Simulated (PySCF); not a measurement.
hexachlorodisilane (Cl6Si2), singlet, geometry from GFN2-xTB.

Input for PySCF:
```python
from pyscf import gto, scf, dft

mol = gto.M(
    atom='''
Cl    2.10500227   -0.48858342   -1.56076457
Si    1.15002808   -0.11759071    0.17786792
Cl    1.92269327    1.56678871    0.97681015
Cl    1.52221827   -1.64568561    1.44232616
Si   -1.15002808    0.11759071   -0.17786792
Cl   -1.52391777    1.66420617   -1.41909364
Cl   -1.91738160   -1.55604237   -1.00404894
Cl   -2.10861444    0.45931652    1.56477085
''',
    basis='sto-3g',
    verbose=4,
)

mf = dft.RKS(mol)
mf.xc = 'm062x'
mf.kernel()
mf.analyze()
```

Problem. Give the number of basis functions at the level M062X/STO-3G (PySCF).

Solution. 72

Problem. Give the nuclear repulsion energy at the level M062X/STO-3G.

Solution. 1213.9505 Eh

Problem. Predict the total energy from M062X/STO-3G.

Solution. -3303.8606 Eh

Problem. Predict the HOMO-LUMO gap from M062X/STO-3G.

Solution. 9.62 eV

Problem. Give the HOMO energy at the level M062X/STO-3G.

Solution. -8.71 eV

Problem. Estimate the dipole moment that M062X/STO-3G returns for this input.

Solution. 0.00 D
